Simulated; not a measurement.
Exchange energies: the exact (Fock) value of the Kohn-Sham orbitals and density-functional approximations, as 100 (|E| - |E exact|)/|E exact|, negative where the magnitude is too small. Species: Sb3+ [Kr] 4d10 5s2; K [Ar] 4s1. Method: non-relativistic Kohn-Sham, PBE, spin-polarised, spherical densities, point nucleus; computed with a radial shooting solver on a logarithmic mesh with Libxc functionals. Every spin shell is full or empty, so the densities are truly spherical. Functionals are evaluated on that one density, not self-consistently.

functional           Sb3+         K
exact (hartree)  -162.943  -32.6482
LDA                 -4.83     -7.49
B88                 +0.03     -0.02
PBEsol              -2.25     -3.33
revPBE              -0.28     -0.17
RPBE                -0.23     -0.04
TPSS                -0.29     +0.16
revTPSS             -0.92     -0.54
Tao-Mo              -0.81     -0.22

Cost: of two timed runs behind this, the shorter needed 0.14 s of wall time and the longer 0.2 s, on one thread (processor not recorded).
